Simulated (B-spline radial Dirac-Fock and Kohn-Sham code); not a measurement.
Po⁵⁺ 4d3/2: cross section and angular parameters

System: Po⁵⁺, configuration [Xe] 4f14 5d10 6s1; threshold 553.4 eV (orbital energy of the model). Model: Dirac-Hartree-Slater photoionisation with a Latter tail; cross sections with all multipoles, angular parameters from the dipole term and its interference with E2. Program: a radial atomic solver.

Input file task.json (cfg lists n, l and occupation; rrms is the nuclear radius in fm):

```json
{"items": [{
  "Z": 84,
  "q": 5,
  "cfg": [[1, 0, 2], [2, 0, 2], [2, 1, 6], [3, 0, 2], [3, 1, 6], [3, 2, 10], [4, 0, 2], [4, 1, 6], [4, 2, 10], [4, 3, 14], [5, 0, 2], [5, 1, 6], [5, 2, 10], [6, 0, 1]],
  "A": 209,
  "rrms": 5.5628,
  "do": "xps",
  "hv": [100, 145.0, 221.0, 300, 499.0, 536.0, 616.0, 811.0, 1070.0, 1253.6, 1390.0, 2150.0, 2470.0, 3150.0, 3210.0, 3510.0, 3800.0, 3940.0, 4670.0, 4910.0, 5414.7, 6000, 6730.0, 8047.8, 8140.0, 8370.0, 9251.7, 11000.0, 15000]
}]}
```

Command: `python xray2_run.py task.json out`

For linearly polarised light dσ/dΩ = σ/(4π) [1 + β P₂(cos θ) + (δ + γ cos²θ) sin θ cos φ], with θ from the polarisation vector and φ the angle between the beam and the projection of the electron momentum on the plane normal to the polarisation.

```
hν (eV)  σ (kb)       β       γ      δ
    616     209  -0.597  -0.038  0.073
    811     227   0.002   0.049  0.153
   1070     192   0.562   0.184  0.055
 1253.6     162   0.784   0.132  0.024
   1390       ?       ?       ?      ?
   2150    68.4   1.222  -0.056  0.012
   2470    52.0   1.283  -0.046  0.019
   3150    30.8   1.355   0.042  0.033
   3210    29.5   1.359   0.052  0.034
   3510    24.0   1.375   0.108  0.040
   3800    19.9   1.386   0.167  0.045
   3940    18.2   1.390   0.196  0.047
   4670    11.9   1.399   0.355  0.059
   4910    10.4   1.399   0.408  0.063
 5414.7    8.07   1.396   0.518  0.071
   6000    6.11   1.388   0.642  0.079
   6730    4.44   1.375   0.791  0.090
 8047.8    2.66   1.345   1.038  0.108
   8140    2.57   1.343   1.054  0.109
   8370    2.37   1.337   1.094  0.112
 9251.7    1.76   1.315   1.241  0.124
  11000    1.04   1.269   1.501  0.149
  15000   0.386   1.170   1.970  0.205
```

Problem. Give the values at 1390 eV.

Solution. σ = 141 kb, β = 0.899, γ = 0.082, δ = 0.013.

Values without a named source are computed, but for edge energies of neutral atoms, which are taken from tables.
